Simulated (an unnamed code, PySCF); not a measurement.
pyrazole (C3H4N2), SMILES c1cn[nH]c1. Atoms are numbered in the order given.

```xyz
9

C     -0.9538     0.7278     0.0000
C      0.4181     1.0869     0.0000
N      1.2076     0.0159     0.0000
N      0.3632    -1.0246     0.0000
C     -0.9460    -0.6570     0.0000
H     -1.8218     1.3822     0.0000
H      0.8568     2.0844     0.0000
H      0.7376    -1.9656     0.0000
H     -1.7507    -1.3890     0.0000
```
Charge 0, spin multiplicity 1.

Geometry optimised at B3LYP-D3(BJ)/def2-SVP.

Two levels are set side by side: PBE-D3(BJ)/def2-SVP (unnamed code) and B3LYP-D3(BJ)/def2-SVP (unnamed code). Each level has its own optimised geometry; the coordinates shown are those of the second. Frequencies come from the Hessian of PySCF at each geometry. Differences are taken from unrounded values.

```json
[
 {"quantity": "mean bond length (Å)", "B3LYP-D3(BJ)": "1.235"},
 {"quantity": "bond C1–C2 (Å)", "B3LYP-D3(BJ)": "1.418"},
 {"quantity": "bond C1–C5 (Å)", "B3LYP-D3(BJ)": "1.385"},
 {"quantity": "bond C2–N3 (Å)", "B3LYP-D3(BJ)": "1.331"},
 {"quantity": "bond N3–N4 (Å)", "B3LYP-D3(BJ)": "1.340"},
 {"quantity": "bond N4–C5 (Å)", "B3LYP-D3(BJ)": "1.360"},
 {"quantity": "bond C1–H6 (Å)", "B3LYP-D3(BJ)": "1.087"},
 {"quantity": "bond C2–H7 (Å)", "B3LYP-D3(BJ)": "1.090"},
 {"quantity": "bond N4–H8 (Å)", "B3LYP-D3(BJ)": "1.013"},
 {"quantity": "bond C5–H9 (Å)", "B3LYP-D3(BJ)": "1.088"},
 {"quantity": "highest harmonic wavenumber (cm⁻¹)", "B3LYP-D3(BJ)": "3651"},
 {"quantity": "mean harmonic wavenumber (cm⁻¹)", "B3LYP-D3(BJ)": "1492"},
 {"quantity": "zero-point energy (kcal/mol)", "B3LYP-D3(BJ)": "44.80"}
]
```

What does PBE-D3(BJ) give, and how far is it from B3LYP-D3(BJ)? (An estimate is asked for; the answer gives what the named calculation found.)


```tsv
quantity	PBE-D3(BJ)	PBE-D3(BJ) minus B3LYP-D3(BJ)
mean bond length (Å)	1.241	0.007
bond C1–C2 (Å)	1.421	0.002
bond C1–C5 (Å)	1.393	0.008
bond C2–N3 (Å)	1.341	0.011
bond N3–N4 (Å)	1.344	0.004
bond N4–C5 (Å)	1.365	0.006
bond C1–H6 (Å)	1.095	0.008
bond C2–H7 (Å)	1.098	0.008
bond N4–H8 (Å)	1.020	0.008
bond C5–H9 (Å)	1.096	0.008
highest harmonic wavenumber (cm⁻¹)	3564	-86
mean harmonic wavenumber (cm⁻¹)	1454	-39
zero-point energy (kcal/mol)	43.64	-1.16
```

GGA bonds tend to be longer and softer than those of functionals with exact exchange. Differences between two approximate levels are no errors against the true value.
